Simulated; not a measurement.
The europium ion Eu2+, configuration [Xe] 4f7. Method: non-relativistic Kohn-Sham, revTPSS, spin-unpolarised, spherical densities, point nucleus; meta-GGA in the generalised Kohn-Sham scheme; relativity is left out, which matters for an element this heavy; computed with a radial shooting solver on a logarithmic mesh with Libxc functionals.

Unscreened Slater integrals over Kohn-Sham orbitals (hartree).

| integral | value |
|---|---|
| F0(4f,4f) | 1.0388 |
| F2(4f,4f) | 0.48207 |
| F4(4f,4f) | 0.30022 |
| F6(4f,4f) | 0.21537 |
| F0(4f,5p) | 0.65147 |
| F2(4f,5p) | 0.22223 |
| G2(4f,5p) | 0.11885 |
| G4(4f,5p) | 0.090708 |
| F0(4f,5s) | 0.71251 |
| G3(4f,5s) | 0.12734 |
| F0(4f,4d) | 1.1796 |
| F2(4f,4d) | 0.55712 |
| F4(4f,4d) | 0.35377 |
| G1(4f,4d) | 0.65374 |
| G3(4f,4d) | 0.40914 |
| G5(4f,4d) | 0.28889 |
| F0(5p,5p) | 0.54422 |
| F2(5p,5p) | 0.29410 |
| F0(5p,5s) | 0.57407 |
| G1(5p,5s) | 0.39368 |
| F0(5p,4d) | 0.68463 |
| F2(5p,4d) | 0.18162 |
| G1(5p,4d) | 0.048260 |
| G3(5p,4d) | 0.047273 |
| F0(5s,5s) | 0.61058 |
| F0(5s,4d) | 0.75549 |
| G2(5s,4d) | 0.066597 |
| F0(4d,4d) | 1.3760 |
| F2(4d,4d) | 0.70075 |
| F4(4d,4d) | 0.46886 |

Derived for the open shells (J is the average intra-shell exchange parameter used in DFT+U). 4f: F4/F2 = 0.623, F6/F2 = 0.447, J = (286 F2 + 195 F4 + 250 F6)/6435 = 0.03889 hartree.

Cost: the calculation behind this needed 0.17 s on one thread (processor not recorded).
